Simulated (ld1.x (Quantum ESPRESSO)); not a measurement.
# Varying the PAW potential for Ac

Base potential:

```json
{
 "Element": "Ac (Z = 89)",
 "Generator": "ld1.x (Quantum ESPRESSO) 7.5",
 "Type": "PAW",
 "Functional": "LDA (PZ)",
 "Relativity": "scalar-relativistic",
 "Frozen core": "[Xe] 4f14",
 "Valence charge": "21",
 "Reference configuration": "5d10 6s2 6p6 6d1 7s2 7p0",
 "Partial waves": "6s (bound): rcut 2.35, rcutus 3.20 bohr; 7s (bound): rcut 2.35, rcutus 3.20 bohr; 6p (bound): rcut 2.95, rcutus 3.25 bohr; 7p (bound, empty): rcut 2.95, rcutus 3.25 bohr; 5d (bound): rcut 1.30, rcutus 1.60 bohr; 6d (bound): rcut 1.30, rcutus 1.60 bohr; 5f channel at 0.2 Ry: rcut 2.85, rcutus 3.55 bohr",
 "Local potential": "all-electron potential smoothed inside 3.35 bohr (lloc = -1)",
 "Core correction": "a·sin(br)/r model core inside 1.40 bohr",
 "Augmentation charge": "PSQ, inside the norm-conserving radii"
}
```

Cutoffs, loose and tight: the cutoffs (Ry, on a coarse ladder) from which the occupation-weighted sum of valence levels, in a spherical-Bessel basis at the reference potential, stays within 10 and 1 mRy of its value at 400 Ry. They do not see the model core or the augmentation charge, which bear on the density cutoff. Test errors are all-electron minus pseudo excitation energies from the reference, over the configurations 5d10 6s2 6p6 6d1 7s1 7p0; 5d10 6s2 6p6 6d1 7s0 7p0; 5d10 6s2 6p6 6d0 7s0 7p0; 5d9 6s2 6p6 6d1 7s2 7p0; 5d10 6s2 6p6 6d2 7s1 7p0; 5d10 6s2 6p6 6d0 7s2 7p1; 5d10 6s2 6p6 6d1 7s0 7p1 (two spin-polarised tests are not counted in the largest error). A dash means not determined; rows that change the core or the reference have their own tests.

Cutoffs are not given where the Bessel-basis levels miss the radial ones by over 6 mRy, ghosts where they miss by over 20 mRy; a channel whose overlap is not positive is not tested.

A file whose overlap is not positive is unfit for use, and its test errors describe a broken file.

| change | outcome | bound ghosts | largest test error (meV) |
| --- | --- | --- | --- |
| base | generated, overlap not positive | not determined (overlap not positive) | test run stopped at test 1 of 9 (negative rho) |
| waves 6p (bound): rcut 2.95, rcutus 3.62 bohr; 7p (bound): rcut 2.95, rcutus 3.62 bohr | failed: new_paw_hamiltonian: negative rho | – | – |
| wave 5f channel at 0.2 Ry: rcut 2.85, rcutus 3.55 bohr becomes 5f channel at 0.2 Ry: rcut 2.62, rcutus 2.78 bohr | generated, overlap not positive | not determined (overlap not positive) | test run stopped at test 1 of 9 (negative rho) |
| reference 5d10 5f0 6s2 6p6 6d1 7s1.75 7p0; added wave 5f (bound): rcut 2.85, rcutus 3.55 bohr; added wave 5f channel at 0.75 Ry: rcut 2.85, rcutus 3.55 bohr; removed wave 5f channel at 0.2 Ry: rcut 2.85, rcutus 3.55 bohr | generated, overlap not positive | not determined (overlap not positive) | test run stopped at test 2 of 9 (negative rho), 1 before it not solved |
| waves 6s (bound): rcut 2.35, rcutus 3.16 bohr; 7s (bound): rcut 2.35, rcutus 3.16 bohr | generated, overlap not positive | not determined (overlap not positive) | test run stopped at test 1 of 9 (negative rho) |
| core [Xe] 4f14 5d10, valence charge 11; reference 5f0 6s2 6p6 6d1 7s0 7p0; waves now 6s (bound): rcut 2.05, rcutus 2.85 bohr; 7s (bound): rcut 2.05, rcutus 2.85 bohr; 6p (bound): rcut 2.45, rcutus 2.60 bohr; 7p (bound): rcut 2.45, rcutus 2.60 bohr; 6d (bound): rcut 1.80, rcutus 2.40 bohr; 6d channel at -0.25 Ry: rcut 1.80, rcutus 2.40 bohr; 5f (bound): rcut 1.00, rcutus 1.40 bohr; 5f channel at 3.15 Ry: rcut 1.00, rcutus 1.40 bohr; local potential all-electron potential smoothed inside 2.80 bohr (lloc = -2); core correction Bessel-smoothed model core inside 0.70 bohr | failed: new_paw_hamiltonian: negative rho | – | – |
| local potential all-electron potential smoothed inside 2.54 bohr (lloc = -1) | generated, overlap not positive | not determined (overlap not positive) | test run stopped at test 1 of 9 (negative rho) |
| wave 5f channel at 0.2 Ry: rcut 2.85, rcutus 3.55 bohr becomes 5f channel at 3.14 Ry: rcut 2.85, rcutus 3.55 bohr | generated, overlap not positive | not determined (overlap not positive) | test run stopped at test 1 of 9 (negative rho) |
| functional PBE; added wave 5f channel at 2.8 Ry: rcut 2.85, rcutus 3.55 bohr | failed: new_paw_hamiltonian: negative rho | – | – |
| local potential all-electron potential smoothed inside 2.70 bohr (lloc = -1) | generated, overlap not positive | not determined (overlap not positive) | test run stopped at test 1 of 9 (negative rho) |

(1) What comes out with this change to the base: type TM; waves now 6p (bound): rc 3.25 bohr; 5d (bound): rc 1.60 bohr; 5f channel at 0.2 Ry: rc 3.55 bohr; 6s (bound): rc 3.20 bohr; local potential the s channel?

Answers

(1) outcome: failed: run_pseudo: Errors in PS-KS equation. Cause: the pseudo-atom solver did not find the valence states with the expected number of nodes, which is the usual sign of a ghost state.

Time and hardware: 11 timed runs behind this (4 unconverged or failed) lasted 0.63 to 4.3 s of wall time each (median 1.9 s), on one thread (processor not recorded).
